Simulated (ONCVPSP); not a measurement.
**PBE ONCV dataset for ruthenium, scalar-relativistic all-electron reference.**

ONCVPSP 4.0.1 input, shortened (lines: element, Z, core and valence counts, functional; n l f; lmax; l rc ep ncon nbas qcut; lloc lpopt rc5 dvloc0; l nproj debl; icmod fcfact rcfact), PBE, scalar-relativistic:

```
  Ru 44.00    6    4        4      upf
    1    0    2.00
    2    0    2.00
    2    1    6.00
    3    0    2.00
    3    1    6.00
    3    2   10.00
    4    0    2.00
    4    1    6.00
    4    2    7.00
    5    0    1.00
    2
    0    1.70    0.00    4    9    8.50
    1    1.35    0.00    3    6    9.10
    2    1.65    0.00    4    9    9.80
    4    5    1.20    0.00
    0    3    1.70
    1    1    1.30
    2    2    3.20
    0    0.00    0.00
```

Results:

* Cutoffs needed: 29 Ha and 35 Ha (the cutoffs (Ha) at which the residual kinetic energy of the hardest occupied pseudo-wave falls to 1 and 0.1 mHa per electron)
* Ghost test: no bound ghost flagged; GHOST(+) flagged for s at 393.6 eV
* Configuration tests: 1 of 4 tests not solved or not reliable

Generation and tests took about 4 s on one core of a shared server CPU.
